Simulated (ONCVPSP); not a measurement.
Varying the ONCV potential for Po (Z = 84)

Base potential:

- Element: polonium
- Generator: ONCVPSP 4.0.1
- Type: optimised norm-conserving Vanderbilt (ONCV)
- Functional: PBE
- Relativity: fully relativistic
- Frozen core: [Xe] 4f14
- Valence charge: 16
- Reference configuration: 5d10 6s2 6p4
- Partial waves: 6s: rc 1.90 bohr, ncon 4, nbas 8, qcut 3.3 1/bohr, local; 6p: rc 2.40 bohr, ncon 3, nbas 6, qcut 3.2 1/bohr, 3 projectors, debl 3.9 Ha; 5d: rc 1.90 bohr, ncon 4, nbas 8, qcut 8.9 1/bohr, 3 projectors, debl 0.4 Ha
- Local potential: the s channel
- Core correction: Teter function, fcfact 3.75, rcfact 1.2

Open shells are filled in proportion to 2j + 1.

In the d channel the program set the typed energies aside and used -1.163, 0.250, 0.650 Ha (j = l + 1/2; the other j can differ).

All-electron outer shells of the reference configuration (PBE, scalar-relativistic, ld1.x):

| shell | level (eV) | outermost node (bohr) | outermost maximum (bohr) |
| --- | --- | --- | --- |
| 5s | -171.91 | 0.43 | 0.76 |
| 5p | -106.19 | 0.47 | 0.83 |
| 5d | -33.23 | 0.50 | 0.99 |
| 6s | -16.91 | 0.96 | 1.79 |
| 6p | -5.62 | 1.11 | 2.30 |

Cutoffs, loose and tight: the cutoffs (Ha) at which the residual kinetic energy of the hardest occupied pseudo-wave falls to 1 and 0.1 mHa per electron. They do not see the model core or the augmentation charge, which bear on the density cutoff. Test errors are all-electron minus pseudo excitation energies from the reference, over the configurations 5d10 6s2 6p3; 5d10 6s2 6p2; 5d10 6s2 6p1; 5d9 6s2 6p5. A dash means not determined; rows that change the core or the reference have their own tests.

```tsv
change	outcome	cutoff, loose	cutoff, tight	bound ghosts	GHOST(+) flags above zero	largest test error (meV)
base	generated, projector energies reset by the program	27 Ha	46 Ha	none	none	-101
core correction Teter function, fcfact 3.75, rcfact 1.04	generated, projector energies reset by the program	27 Ha	46 Ha	none	none	-92
core correction Teter function, fcfact 3.75, rcfact 1.14	generated, projector energies reset by the program	27 Ha	46 Ha	none	none	-97
core correction Teter function, fcfact 3.75, rcfact 1.28	generated, projector energies reset by the program	27 Ha	46 Ha	none	none	-107
core correction Teter function, fcfact 3.75, rcfact 1.52	generated, projector energies reset by the program	27 Ha	46 Ha	none	none	-124
core correction Teter function, fcfact 3.75, rcfact 1.7	generated, projector energies reset by the program	27 Ha	46 Ha	none	none	-135
core correction Teter function, fcfact 3.75, rcfact 1.8	generated, projector energies reset by the program	27 Ha	46 Ha	none	none	-142
```

Q: What comes out with this change to the base: core correction Teter function, fcfact 3.75, rcfact 2?

A: outcome: generated, projector energies reset by the program; cutoff, loose: 27 Ha; cutoff, tight: 46 Ha; bound ghosts: none; GHOST(+) flags above zero: none; largest test error (meV): -346.

Reading the sweep of the rcfact (base included, trends over the rows without a ghost): The loose cutoff stays near 27 Ha. The median size of the test errors (rows with all tests solved) rises from 4.9 meV at 1.04 to 126.3 meV at 2.

Timing: 8 timed runs behind this took 9.6 to 10 s of wall time each (median 9.7 s), on one thread (processor not recorded).
